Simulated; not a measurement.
A set of 12 reactions (group exchange), with CCSD(T)/CBS values in kJ/mol:

```csv
reaction,ΔE
`O=[CH][GeH2][SeH]` + `B1CO1` → `[SeH]C1BO1` + `O=[CH][GeH3]`,99.8
`CS[CH2][ZnH]` + `OC1=CN1` → `CC1=C(O)N1` + `S[CH2][ZnH]`,-26.6
`FCO[SiH3]` + `N#COC(F)[SiH3]` → `FCO[SiH2][SiH3]` + `N#COCF`,-23.4
`N[SiH](N)S` + SiH₄ → `N[SiH]([SiH3])S` + NH₃,73.1
`CP(C)C` + `CCCC#N` → `CCCCC#N` + `CPC`,25.0
`[CH3][Zr]([OH])([OH])[OH]` + `CC(F)I` → `[OH][Zr]([OH])([OH])[I]` + `CC(C)F`,-220.3
`O[SiH2]PO` + `CC[SiH3]` → `CC[SiH2]PO` + `O[SiH3]`,-1.0
`N[SiH]([SiH3])[SiH3]` + `CF` → `FC[SiH]([SiH3])[SiH3]` + NH₃,54.6
`N[SiH2]BF` + `N/C=C/[CH2][AlH2]` → `N[SiH2]B[CH2][AlH2]` + `N/C=C\F`,112.6
`[NH2][Y]([OH])[F]` + `CC/C(F)=C\F` → `[NH2][Y]([F])[F]` + `CC/C(O)=C/F`,-82.6
`CC(C)C(C)Cl` + `C[SiH](N)N` → `C[Si](C)(N)N` + `CCC(C)Cl`,-44.0
`CC/C=[CH]/[AlH2]` + `[CH3][GeH]([F])[F]` → `[CH3][Ge]([F])([F])[AlH2]` + `C=CCC`,-10.2
```

Program: an electronic-structure code. Geometries: PBE0-D4/def2-TZVP. ΔE: electronic, gas phase. CBS: MP2 limit from def2 TZ/QZ plus the TZ coupled-cluster correction, frozen cores. This one scheme is used for every species. Double bonds are as drawn, so ΔE can hold a change between cis and trans. Functionals use def2-TZVPP. B3LYP here is the variant with VWN-RPA as its local correlation; programs differ in this. def2 core potentials past Kr. For Ge, I, Se, Y, Zr outer-core shells are correlated without core-valence functions, which leaves a few kJ/mol of doubt a bond. Scalar relativity is left out up to krypton. Each species was taken in one conformer, which may not be the lowest. Close contacts that the SMILES don't draw, and that count in the energies: H···Al 1.86 Å in `N[SiH2]B[CH2][AlH2]`.

Q: Give the mean, mean absolute and largest difference (level minus CCSD(T)/CBS, kJ/mol) for: PBE0-D4, ωB97X-V, ωB97M-V, r2SCAN, PBE0, B3LYP, MP2/def2-TZVPP, SCS-MP2/def2-TZVPP, CCSD(T)/def2-TZVPP, HF/def2-QZVPP, MP2/def2-QZVPP, SCS-MP2/def2-QZVPP, HF/CBS(def2), MP2/CBS(def2). (Estimate.)

A: The calculation gave: 
```csv
level,mean,mean absolute,largest
PBE0-D4,-4.4,4.9,-12.5
ωB97X-V,-0.8,1.5,-7.1
ωB97M-V,0.4,2.4,5.8
r2SCAN,-1.9,2.7,-6.3
PBE0,-3.9,4.6,-10.5
B3LYP,0.2,3.3,6.8
MP2/def2-TZVPP,2.1,4.7,12.6
SCS-MP2/def2-TZVPP,2.8,5.4,13.9
CCSD(T)/def2-TZVPP,0.0,2.4,5.6
HF/def2-QZVPP,3.8,12.7,-36.0
MP2/def2-QZVPP,2.1,4.1,10.8
SCS-MP2/def2-QZVPP,2.8,4.3,12.7
HF/CBS(def2),3.8,12.6,-36.0
MP2/CBS(def2),2.2,3.8,10.0
```

The largest T1 diagnostic in the set is 0.016, for `B1CO1` (customary mark 0.02).

CCSD(T)/CBS is a level of theory with its own doubt, and the functionals carry their triple-zeta basis error, so these figures describe this set and don't rank the functionals.

Wall times of runs on species here (4 to 17 atoms): PBE0-D4/def2-TZVPP single point (47 runs), 0.45 to 4.7 s each on 2 to 4 threads, plus one NVIDIA H100 GPU for 3 of the runs; wB97M-V/def2-TZVPP single point (47 runs), 1.9 to 18 s each on 2 to 4 threads, plus one NVIDIA H100 GPU for 3 of the runs; MP2/def2-QZVPP single point (40 runs), 3.8 to 36 s each on 2 to 4 threads, plus one NVIDIA H100 GPU for 3 of the runs; PBE0-D4/def2-TZVP vibrational analysis (38 runs), 7.5 s to 3.7 min each on 2 to 4 threads, plus one NVIDIA H100 GPU for one of the runs. They ran on various AMD EPYC, Arm Neoverse and Intel Xeon processors (where recorded). Some hosts and some GPUs were shared with other jobs. The program was a development build.
